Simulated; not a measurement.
Q: These are the eigenvalues of the occupied orbitals of an atom or ion with whole-number occupations (Ry). Method: scalar-relativistic Kohn-Sham, r2SCAN, spin-unpolarised, spherical densities, finite nucleus; meta-GGA in the generalised Kohn-Sham scheme; Fermi nuclear charge, rms radius of each element as measured or else 0.836 A^(1/3) + 0.57 fm; computed with a radial shooting solver on a logarithmic mesh with Libxc functionals.

1s: -10490.89
2s: -2031.607
2p: -1633.200
3s: -528.8531
3p: -420.0346
3d: -337.2833
4s: -143.0193
4p: -107.5043
4d: -75.81044
4f: -43.81240
5s: -34.31207
5p: -22.97436
5d: -12.06837
6s: -6.08422
6p: -3.30135
5f: -2.04817
7s: -1.04613
7p: -0.59840

Which element is it, and in what charge state? The configuration may be excited.

A: Z = 100, fermium, charge +1: Fm+ in [Rn] 5f10 7s1 7p2. The list shows which subshells hold electrons but not how many an open one holds; the 1s level, -5245.4 hartree, gives Z - s = 102.4 by -(Z - s)^2/2, which with screening and relativity narrows Z to a few neighbours, and the depths of the outer levels then fix element, charge and occupations together.

Time and hardware: the calculation behind this took 0.15 s (wall time) on one thread (processor not recorded).
